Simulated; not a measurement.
`CBC` + `CS[SiH3]` → `CB[SiH2]SC` + CH₄  (formal exchange of groups at a B–C bond)

Isolated molecules relaxed with PBE0-D4/def2-TZVP; ΔE leaves out vibrations. CBS: MP2 limit from def2 TZ/QZ plus the TZ coupled-cluster correction, frozen cores. This one scheme is used for every species. Functionals use def2-TZVPP. HSE06 is defined as in plane-wave codes. Each species was taken in one conformer, which may not be the lowest.

`CBC`:

```xyz
10

C    -0.923   -0.060   -1.027
B     0.237   -0.511   -0.090
C     0.784    0.359    1.081
H    -1.814   -0.603   -0.675
H    -0.793   -0.370   -2.067
H    -1.164    1.005   -0.984
H     0.738   -1.590   -0.282
H     1.079   -0.220    1.959
H     0.139    1.188    1.381
H     1.719    0.803    0.703
```

`CS[SiH3]`:

Cartesian coordinates in Å:
```
C -0.141 1.023 1.120
S 1.260 0.347 0.184
Si 0.204 -0.986 -1.090
H -0.841 1.539 0.463
H 0.271 1.740 1.829
H -0.659 0.239 1.673
H 1.222 -1.639 -1.948
H -0.782 -0.255 -1.931
H -0.534 -2.009 -0.301
```

`CB[SiH2]SC`:

```xyz
14

C    -0.911    1.710    1.790
B    -0.952    0.166    1.692
Si   -0.157   -0.893    0.172
S     0.798    0.431   -1.202
C     1.420   -0.756   -2.426
H    -1.865    2.013    1.319
H    -0.124    2.206    1.220
H    -0.953    2.104    2.808
H    -1.544   -0.458    2.531
H     0.833   -1.889    0.686
H    -1.205   -1.690   -0.538
H     0.599   -1.304   -2.889
H     2.120   -1.455   -1.970
H     1.940   -0.183   -3.194
```

CH₄:

Cartesian coordinates in Å:
```
C 0.000 0.000 0.000
H 0.566 -0.901 0.234
H -0.510 -0.129 -0.954
H 0.679 0.850 -0.063
H -0.736 0.180 0.783
```

| level | ΔE (kcal/mol) |
| --- | --- |
| HSE06-D4 | 2.8 |
| CAM-B3LYP | 5.4 |
| CCSD/def2-TZVPP | 4.2 |
| MP2/CBS(def2) | 4.4 |

(1) What does CCSD(T)/CBS give? (An estimate is asked.)

Largest T1 diagnostic among the species: 0.011.

Results:

(1) Computed: +3.6 kcal/mol. The listed levels differ from it by -0.8, 1.8, 0.6, 0.8 kcal/mol.

The D4 term adds −1.4 kcal/mol with B3LYP and −0.9 kcal/mol with PBE0; it sums over pairs of atoms, weighted by their polarisabilities, and B3LYP, whose exchange is more repulsive, gets the larger term. From BLYP to BHLYP (50 % exact exchange), in def2-TZVPP and without D4, ΔE moves by +1.2 kcal/mol.

B3LYP here is the variant with VWN-RPA as its local correlation; programs differ in this.

CCSD(T)/CBS has its own doubt, a few kJ/mol and more with outer-core shells, so smaller differences from it don't rank the levels.

Wall-clock times of runs on species here (5 to 14 atoms): PBE0-D4/def2-TZVPP single point (4 runs), 0.25 to 4.8 s each on 2 to 4 threads; HSE06-D4/def2-TZVPP single point, 4.8 s on 2 threads; PBE0-D4/def2-TZVP relaxation (4 runs), 0.85 to 51 s each on 2 to 4 threads; CCSD(T)/def2-TZVPP single point (4 runs), 0.55 s to 7.3 min each on 2 to 4 threads; PBE0-D4/def2-TZVP vibrational analysis (4 runs), 1.7 s to 4.3 min each on 2 to 4 threads. The processor was Arm Neoverse V2 (where recorded). Some hosts were shared with other jobs. The program was a development build.
